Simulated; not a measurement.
Energy difference R1 + R2 → P1, each structure at its B3LYP-D3(BJ)/def2-TZVP stationary point, reached from a drawn start (curvature not checked).
R1, H2O (SMILES O) (charge 0, multiplicity 1):
```json
[
 {"atom": "O", "x (Å)": "0.0000", "y (Å)": "0.0000", "z (Å)": "0.3896"},
 {"atom": "H", "x (Å)": "0.0000", "y (Å)": "0.7650", "z (Å)": "-0.1949"},
 {"atom": "H", "x (Å)": "0.0000", "y (Å)": "-0.7650", "z (Å)": "-0.1949"}
]
```
R2: CH2O3 (SMILES O=C(O)O), charge 0, multiplicity 1.
P1, CH4O4 (SMILES O.O=C(O)O) (charge 0, multiplicity 1):
```csv
atom,x (Å),y (Å),z (Å)
O,1.1055,-0.2775,-0.3746
C,0.1319,0.2596,-1.1289
O,0.2945,1.0291,-2.0337
O,-1.0447,-0.2141,-0.6985
H,1.9443,0.0875,-0.6904
H,-1.7292,0.1866,-1.2528
O,-0.1465,-0.2433,2.4290
H,-1.0148,-0.4232,2.0542
H,0.4589,-0.4047,1.6958
```

P less R. No zero-point or thermal terms. One arrangement of each flexible species, with no search for the lowest. No counterpoise correction.

Cores are frozen in the correlated methods. CBS: X⁻³ extrapolation of the correlation energy, Hartree–Fock from the larger set.

Codes used: the program with Gaussian orbitals. No computed number here is a measurement.

Problem. What is the computed reaction energy (SVWN5/def2-TZVPPD)?

Solution. -203 meV

Problem. What reaction energy does MP2/CBS(aug-cc-pVTZ, aug-cc-pVQZ) + ΔCCSD(T)/aug-cc-pVTZ give?

Solution. -128 meV

Problem. Estimate the reaction energy that PBE0/def2-TZVPPD returns for this input.

Solution. -90 meV
